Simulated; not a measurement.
C$_{3}$H$_{8}$AlF (`[CH3][Al]([CH3])[CH2]F`). Charge 0, multiplicity 1. The structure was optimised at the PBE0-D4/def2-TZVP level. It is one conformer, not always the lowest.

```xyz
13

C    -1.716    0.953   -0.111
Al   -0.014    0.007   -0.040
C     1.040   -0.379   -1.641
C     0.712   -0.595    1.711
F    -0.128   -0.243    2.777
H    -2.443    0.414   -0.727
H    -2.152    1.089    0.882
H    -1.601    1.942   -0.568
H     1.919   -0.998   -1.444
H     0.437   -0.889   -2.400
H     1.391    0.549   -2.106
H     1.703   -0.166    1.918
H     0.852   -1.684    1.749
```

What is the dipole moment at PBE/def2-TZVPP? (Best estimate.)

The calculation gave: 1.78 D, with components (0.68, -0.20, -1.63) D in this frame, pointing from negative to positive charge.

And with r2SCAN, B3LYP, ωB97M-V? (Best estimate.)

The program gave: r2SCAN 1.86 D, B3LYP 1.92 D, ωB97M-V 1.92 D.

Give the Mulliken charges with PBE, r2SCAN, B3LYP in def2-TZVPP. (Estimate.)

Computed: 
```json
{"atom": "C1", "PBE": "-0.44", "r2SCAN": "-0.40", "B3LYP": "-0.46"}
{"atom": "Al2", "PBE": "0.48", "r2SCAN": "0.63", "B3LYP": "0.57"}
{"atom": "C3", "PBE": "-0.44", "r2SCAN": "-0.40", "B3LYP": "-0.46"}
{"atom": "C4", "PBE": "-0.10", "r2SCAN": "-0.05", "B3LYP": "-0.09"}
{"atom": "F5", "PBE": "-0.23", "r2SCAN": "-0.26", "B3LYP": "-0.27"}
{"atom": "H6", "PBE": "0.09", "r2SCAN": "0.06", "B3LYP": "0.08"}
{"atom": "H7", "PBE": "0.11", "r2SCAN": "0.08", "B3LYP": "0.11"}
{"atom": "H8", "PBE": "0.09", "r2SCAN": "0.06", "B3LYP": "0.08"}
{"atom": "H9", "PBE": "0.09", "r2SCAN": "0.06", "B3LYP": "0.09"}
{"atom": "H10", "PBE": "0.10", "r2SCAN": "0.06", "B3LYP": "0.09"}
{"atom": "H11", "PBE": "0.09", "r2SCAN": "0.06", "B3LYP": "0.09"}
{"atom": "H12", "PBE": "0.08", "r2SCAN": "0.05", "B3LYP": "0.08"}
{"atom": "H13", "PBE": "0.08", "r2SCAN": "0.05", "B3LYP": "0.08"}
```

B3LYP here is the variant with VWN-RPA as its local correlation; programs differ in this.

Wall times of runs on this molecule (13 atoms): PBE0-D4/def2-TZVPP single point, 2.6 s; B97M-V/def2-TZVPP single point, 8.5 s; wB97M-V/def2-TZVPP single point, 10 s; PBE0-D4/def2-TZVP relaxation, 21 s; PBE0-D4/def2-TZVP vibrational analysis, 2.6 min. They ran on 4 threads of Arm Neoverse V2. The hosts were shared, and the program was a development build.
